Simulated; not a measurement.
The numbers below are computed, except where a source is named.
Pu58+, 36 electrons, occupied as [Kr] (the NIST ground configuration). Level of theory: Dirac Kohn-Sham, LB94 model potential, spin-unpolarised, spherical densities, finite nucleus; Fermi nuclear charge, rms radius 5.8948 fm (a radial shooting solver on a logarithmic mesh with Libxc functionals).

Normalised radial functions P(r) = r R(r) (large component), r in bohr:

r	3p1/2	3d3/2
0.0009653	0.1111	0.0003
0.001227	0.1383	0.0005
0.00156	0.1729	0.0009
0.001967	0.2157	0.0014
0.002501	0.2727	0.0025
0.003179	0.3467	0.0042
0.004042	0.4426	0.0073
0.005097	0.5610	0.0126
0.006479	0.7154	0.0220
0.008237	0.9052	0.0387
0.01039	1.1205	0.0667
0.01321	1.3633	0.1161
0.01679	1.5958	0.1994
0.02134	1.7604	0.3357
0.02691	1.7727	0.5407
0.03421	1.5281	0.8530
0.04349	0.9276	1.2805
0.05485	-0.0079	1.7848
0.06973	-1.2080	2.3245
0.08864	-2.3231	2.7383
0.1127	-2.9423	2.8490
0.1421	-2.8232	2.5572
0.1807	-2.0662	1.8918
0.2297	-1.1139	1.0979
0.2896	-0.4354	0.4865
0.3682	-0.1071	0.1443
0.4681	-0.0153	0.0264
0.595	-0.0011	0.0026
0.7504	0.0000	0.0001
0.954	0.0000	0.0000

3p1/2: eigenvalue -8739.9 eV, 1 radial node at r = 0.0548 bohr, <r> = 0.132 bohr, 90 % of the charge inside 0.199 bohr. 3d3/2: eigenvalue -7176.4 eV, 0 radial nodes, <r> = 0.128 bohr, 90 % of the charge inside 0.198 bohr.

The run behind this took 0.09 s of wall time on one thread (processor not recorded).
